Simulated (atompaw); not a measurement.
**Cutoff test, Er, PAW (atompaw)**

```json
{
 "Element": "erbium",
 "Generator": "atompaw 4.2.0.5",
 "Type": "PAW",
 "Functional": "PBE",
 "Relativity": "scalar-relativistic",
 "Frozen core": "[Xe]",
 "Valence charge": "14",
 "Reference configuration": "4f12 5d0 6s1.5 6p0.5",
 "Partial waves": "6s (bound): rc 3.00 bohr; 6s channel at 2.9 Ry: rc 3.00 bohr; 6p (bound): rc 3.00 bohr; 6p channel at 4.5 Ry: rc 3.00 bohr; 5d (bound, empty): rc 3.00 bohr; 5d channel at 2 Ry: rc 3.00 bohr; 4f (bound): rc 1.10 bohr; 4f channel at -0.17 Ry: rc 1.10 bohr",
 "Local potential": "troulliermartins scheme with l = 4 at 0.5 Ry, radius 2.50 bohr",
 "Core correction": "smooth core density matched at 2.90 bohr",
 "Augmentation charge": "gaussian compensation charge, radius 2.55 bohr; PAW radius 3.00 bohr; waves and projectors: custom rrkj gramschmidtortho"
}
```

The pseudo-atom Hamiltonian at the reference potential is diagonalised in spherical Bessel functions j_l(qr) that vanish at 20 bohr, with q² up to the cutoff. All-electron valence levels (Ry): 6s -0.3146, 6p -0.1090, 5d -0.1074, 4f -0.2876.

**Question.** How do the lowest levels (Ry) of each channel move with the cutoff, and are there ghosts?

**Answer.**

```tsv
cutoff (Ry)	s #1	s #2	p #1	d #1	f #1	f #2	Σ f·Δε (mRy)
8	-2.1745	-0.3146	-0.1089	-0.1014	0.0786	0.1924	4394.8
15	-2.6263	-0.3146	-0.1090	-0.1072	0.0786	0.1922	4394.5
21	-2.6428	-0.3146	-0.1090	-0.1074	0.0786	0.1921	4394.4
35	-2.6436	-0.3146	-0.1090	-0.1074	0.0786	0.1921	4394.4
50	-2.6438	-0.3146	-0.1090	-0.1074	0.0786	0.1919	4394.3
60	-2.6438	-0.3146	-0.1090	-0.1074	0.0786	0.1913	4393.8
90	-2.6438	-0.3146	-0.1090	-0.1074	-0.2471	0.0787	486.2
120	-2.6438	-0.3146	-0.1090	-0.1074	-0.2853	0.0787	28.1
180	-2.6438	-0.3146	-0.1090	-0.1074	-0.2873	0.0787	3.7
230	-2.6438	-0.3146	-0.1090	-0.1074	-0.2874	0.0787	1.9
350	-2.6438	-0.3146	-0.1090	-0.1074	-0.2876	0.0787	0.1
400	-2.6438	-0.3146	-0.1090	-0.1074	-0.2876	0.0787	0.0
```

Result: ghost state, extra bound levels that the all-electron valence spectrum of the same l lacks: s at -36.0 eV (a true bound ghost makes a file unfit for plane-wave use); 10 mRy is reached at 160 Ry and 1 mRy at 260 Ry.

Run time: the atompaw run behind this took 29 s (wall time) on one thread (processor not recorded).
